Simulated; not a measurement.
A set of 12 reactions (ligand exchange), with CCSD(T)/CBS values in kJ/mol:

```
                                                               reaction     ΔE
             `[CH3][GeH]([F])[SH]` + HCl → `[CH3][GeH]([SH])[Cl]` + H–F  -15.0
                                           `NBCN` + HCl → `NCBCl` + NH₃   28.8
               `C[Si](C)(C)N` + `[Li][OH]` → `[Li][O][Si](C)(C)C` + NH₃  -86.3
         `C=[C](Cl)[AlH][F]` + `CC(C)N` → `CC(C)[NH][AlH][F]` + `C=CCl`  -82.4
                  `C=N[SiH2]F` + `NC[SiH3]` → `F[SiH2]NC[SiH3]` + `C=N`  -17.6
                                  `OBO` + `CC(=N)S` → `CC(=N)SBO` + H₂O   67.6
                 `[SiH3][CH2][GaH2]` + `PP` → `P[PH][GaH2]` + `C[SiH3]`  -52.0
                        `CCBO[SiH3]` + `N=CF` → `F/C=N/[SiH3]` + `CCBO`   38.2
 `C[SiH](F)[ZnH]` + `N[SiH](Cl)Cl` → `C[SiH](F)N[SiH](Cl)Cl` + `[ZnH2]`  -76.1
    `[GeH3][C]1=CC1` + `CO[SiH](O)F` → `CO[SiH](F)[O][GeH3]` + `C1=CC1`  -29.1
`[SiH3]N[SiH2][SiH2]Cl` + `C=CNC` → `C=CN(C)[SiH2]Cl` + `[SiH3]N[SiH3]`  -79.7
                    `[AlH2][SiH2][SiH3]` + NH₃ → `N[SiH2][AlH2]` + SiH₄  -19.6
```

Isolated molecules relaxed with PBE0-D4/def2-TZVP; ΔE leaves out vibrations. CCSD(T)/CBS adds triple-zeta CCSD(T) − MP2 to the extrapolated MP2 energy (def2 sets, frozen cores). This one scheme is used for every species. DFT in def2-TZVPP. B3LYP here is the variant with VWN-RPA as its local correlation; programs differ in this. For Ga, Ge, Li outer-core shells are correlated without core-valence functions, which leaves a few kJ/mol of doubt a bond. Scalar relativity is left out up to krypton. One conformer a species, not always the lowest.

Q: Give the mean, mean absolute and largest difference (level minus CCSD(T)/CBS, kJ/mol) for: PBE-D4, B3LYP-D4, ωB97X-V, PBE, PBE0, HF/def2-TZVPP, MP2/def2-TZVPP, SCS-MP2/def2-TZVPP, CCSD(T)/def2-TZVPP, HF/def2-QZVPP, MP2/def2-QZVPP, SCS-MP2/def2-QZVPP, HF/CBS(def2), MP2/CBS(def2). (An estimate is asked.)

A: the program gave:
```
             level  mean  mean absolute  largest
            PBE-D4   4.4            8.7     24.3
          B3LYP-D4   1.7            3.5      7.8
           ωB97X-V   1.8            3.4      8.3
               PBE   6.4            9.7     24.9
              PBE0   4.6            6.8     18.4
     HF/def2-TZVPP   1.8           11.6     26.6
    MP2/def2-TZVPP  -3.0            3.7    -12.4
SCS-MP2/def2-TZVPP  -1.7            5.1    -11.5
CCSD(T)/def2-TZVPP  -0.1            2.4     -5.2
     HF/def2-QZVPP   1.7           12.5     26.8
    MP2/def2-QZVPP  -3.0            3.8    -11.6
SCS-MP2/def2-QZVPP  -1.7            4.1    -11.3
      HF/CBS(def2)   1.7           12.6     26.8
     MP2/CBS(def2)  -2.9            4.3    -10.1
```

The largest T1 diagnostic in the set is 0.016, for `[ZnH2]` (customary mark 0.02).

CCSD(T)/CBS is a level of theory with its own doubt, and the functionals carry their triple-zeta basis error, so these figures describe this set and don't rank the functionals.

Wall times of runs on species here (2 to 16 atoms): PBE-D4/def2-TZVPP single point (45 runs), 0.2 to 15 s each on 2 to 8 threads, plus one NVIDIA H100 GPU for 4 of the runs; B3LYP-D4/def2-TZVPP single point (45 runs), 0.25 to 32 s each on 2 to 8 threads, plus one NVIDIA H100 GPU for 4 of the runs; wB97X-V/def2-TZVPP single point (45 runs), 0.4 to 75 s each on 2 to 8 threads, plus one NVIDIA H100 GPU for 4 of the runs; MP2/def2-QZVPP single point (29 runs), 3.7 to 62 s each on 2 to 8 threads, plus one NVIDIA H100 GPU for 6 of the runs; PBE0-D4/def2-TZVP relaxation (45 runs), 0.65 s to 1.7 min each on 2 to 8 threads, plus one NVIDIA H100 GPU for 6 of the runs; PBE0-D4/def2-TZVP vibrational analysis (38 runs), 0.8 s to 4 min each on 2 to 8 threads, plus one NVIDIA H100 GPU for 4 of the runs. They ran on various AMD EPYC, Arm Neoverse and Intel Xeon processors (where recorded). Some hosts and some GPUs were shared with other jobs. The program was a development build.
